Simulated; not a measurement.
Cn I, 112 electrons, occupied as [Rn] 5f13 6d10 7s2 7p1 (a chosen configuration; the ground configuration is not known). All-electron calculation, Dirac Kohn-Sham, PBE, spin-unpolarised, spherical densities, point nucleus; open shells are shared between the two j in proportion to 2j + 1. Program: a radial shooting solver on a logarithmic mesh with Libxc functionals.

Spin-orbit splittings of the eigenvalues, e(l+1/2) - e(l-1/2), with zeta = 2 splitting/(2l+1) and mean radii in bohr:

shell  occ.  splitting (eV)  zeta (eV)  <r> j=l-1/2  <r> j=l+1/2
2p        6           10910       7272      0.03114      0.04462
3p        6            2638       1759      0.09848       0.1225
3d       10           447.3      178.9       0.1044       0.1109
4p        6           751.3      500.9       0.2243       0.2682
4d       10           120.4      48.15       0.2595       0.2711
4f       14           35.40      10.11       0.2503       0.2557
5p        6           215.2      143.5       0.4602       0.5458
5d       10           30.36      12.14       0.5767       0.6019
5f       13           6.463      1.847       0.6952       0.7114
6p        6           45.82      30.54       0.9820        1.212
6d       10           3.615      1.446        1.581        1.710
7p        1           2.927      1.952        3.014        4.606

Time and hardware: the run behind this needed 0.29 s of wall time on one thread (processor not recorded).
